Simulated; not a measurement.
Reaction (ligand exchange at the Si–C bond): `COC[SiH2]O` + `CN[SiH3]` → `CN([SiH3])[SiH2]O` + `COC`

Isolated molecules relaxed with PBE0-D4/def2-TZVP; ΔE leaves out vibrations. CCSD(T)/CBS adds triple-zeta CCSD(T) − MP2 to the extrapolated MP2 energy (def2 sets, frozen cores). Each species was taken in one conformer, which may not be the lowest.

```json
{"level": "HF/def2-TZVPP", "ΔE (kJ/mol)": "-96.6"}
{"level": "MP2/def2-QZVPP", "ΔE (kJ/mol)": "-97.7"}
```

**Question.** What does CCSD(T)/CBS give? (Best estimate.)

**Answer.** The calculation gave: -92.5 kJ/mol. The listed levels differ from it by -4.1, -5.2 kJ/mol.

Largest T1 diagnostic among the species: 0.011.

The D4 term adds −3.5 kJ/mol with B3LYP and −2.0 kJ/mol with PBE0; it sums over pairs of atoms, weighted by their polarisabilities, and B3LYP, whose exchange is more repulsive, gets the larger term. From PBE to PBE0 (25 % exact exchange), in def2-TZVPP and without D4, ΔE moves by −4.1 kJ/mol.

B3LYP here is the variant with VWN-RPA as its local correlation; programs differ in this.

CCSD(T)/CBS has its own doubt, a few kJ/mol and more with outer-core shells, so smaller differences from it don't rank the levels.

Wall-clock times of runs on species here: PBE0-D4/def2-TZVP vibrational analysis (3 runs), 36 s to 2.8 min each. They ran on 2 to 4 threads of Arm Neoverse V1 or Arm Neoverse V2 (where recorded). Some shared hosts; development build.
